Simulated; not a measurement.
Saddle search on CH$_{5}$GaOS, closed shell by partitioned rational-function steps on PBE0-D4/def2-TZVP gradients, from this start:

Ga1  (-0.700, -0.225, 1.691)
O2  (0.115, 0.187, -0.005)
C3  (0.431, -0.256, -1.299)
S4  (-0.380, 1.829, 2.080)
H5  (0.127, 1.297, 0.562)
H6  (-1.146, -1.683, 1.935)
H7  (1.504, -0.106, -1.511)
H8  (-0.158, 0.288, -2.058)
H9  (0.208, -1.330, -1.395)
(Å)

```json
{"step": "1", "energy less the last (meV)": "39.6", "largest force (eV/Å)": "0.454", "curvature followed (eV/Å²)": "-8.80"}
{"step": "2", "energy less the last (meV)": "30.7", "largest force (eV/Å)": "0.063", "curvature followed (eV/Å²)": "-8.81"}
{"step": "3", "energy less the last (meV)": "24.3", "largest force (eV/Å)": "0.235", "curvature followed (eV/Å²)": "-8.81"}
{"step": "4", "energy less the last (meV)": "12.6", "largest force (eV/Å)": "0.276", "curvature followed (eV/Å²)": "-8.81"}
{"step": "5", "energy less the last (meV)": "6.2", "largest force (eV/Å)": "0.141", "curvature followed (eV/Å²)": "-8.76"}
{"step": "6", "energy less the last (meV)": "5.3", "largest force (eV/Å)": "0.225", "curvature followed (eV/Å²)": "-8.79"}
{"step": "7", "energy less the last (meV)": "1.4", "largest force (eV/Å)": "0.198", "curvature followed (eV/Å²)": "-8.87"}
{"step": "8", "energy less the last (meV)": "0.7", "largest force (eV/Å)": "0.078", "curvature followed (eV/Å²)": "-8.91"}
{"step": "9", "energy less the last (meV)": "0.1", "largest force (eV/Å)": "0.054", "curvature followed (eV/Å²)": "-8.91"}
{"step": "10", "energy less the last (meV)": "0.1", "largest force (eV/Å)": "0.020", "curvature followed (eV/Å²)": "-8.90"}
{"step": "11", "energy less the last (meV)": "0.1", "largest force (eV/Å)": "0.038", "curvature followed (eV/Å²)": "-8.90"}
{"step": "12", "energy less the last (meV)": "0.0", "largest force (eV/Å)": "0.023", "curvature followed (eV/Å²)": "-8.92"}
{"step": "13", "energy less the last (meV)": "0.0", "largest force (eV/Å)": "0.022", "curvature followed (eV/Å²)": "-8.91"}
{"step": "14", "energy less the last (meV)": "0.0", "largest force (eV/Å)": "0.008", "curvature followed (eV/Å²)": "-8.91"}
```

The search ended at:

```xyz
9
angstrom
Ga -0.7425 -0.2112 1.5753
O 0.5375 0.0400 0.1493
C 0.4423 -0.2586 -1.2281
S -0.5431 1.8732 1.8532
H 0.3183 1.2111 0.6095
H -1.2878 -1.6293 1.8341
H 1.3681 0.0375 -1.7260
H -0.3951 0.2709 -1.6965
H 0.3023 -1.3336 -1.3707
```

The run behind this (9 atoms in its input) took 64 s of wall time on 4 threads of Intel Xeon at 2.5 GHz. Command: `dft run in.yaml --threads 4 --pin off --events-out ev --progress --plain --max-ram 9574MiB`. The host was shared, and the program was a development build.
